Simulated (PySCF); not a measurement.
System: C4H8N (charge -1, singlet). It need not be the lowest isomer of its formula. Whether it binds its extra electron was not tested at this geometry. SMILES: C1([NH-])CCC1
Structure (B3LYP-D3(BJ)/def2-TZVP (unnamed code) minimum search):
```
C
N 1 1.3903
H 2 1.0232 1 108.32
H 1 1.1215 2 116.96 3 -34.19
C 1 1.5641 4 106.50 2 132.18
H 5 1.0936 1 107.42 4 -162.99
H 5 1.0959 6 108.99 1 -128.84
C 5 1.5461 6 111.56 7 -132.97
H 8 1.0945 5 111.75 6 157.15
H 8 1.0953 9 107.80 5 130.67
C 8 1.5427 9 111.92 10 131.43
H 11 1.0932 8 112.14 9 -157.36
H 11 1.0978 12 109.73 8 -133.43
```
Charge -1, spin multiplicity 1.

Dispersion corrections to the total energy (kcal/mol) from the dftd3 and dftd4 libraries through PySCF: D3(BJ) without and D4 with the three-body term, each with the damping fitted for the functional named.

```tsv
functional	D3(BJ)	D4
PW6B95	-2.65	-5.68
PBE	-6.02	-6.63
TPSS	-7.41	-8.99
BP86	[?]	-8.50
HSE06	-3.58	[?]
LC-wPBE	-5.30	-7.27
BHLYP	[?]	-7.06
```

**Question.** Some entries are withheld; supply them.

**Answer.** 
- BP86, D3(BJ): -8.84
- HSE06, D4: -5.06
- BHLYP, D3(BJ): -7.55
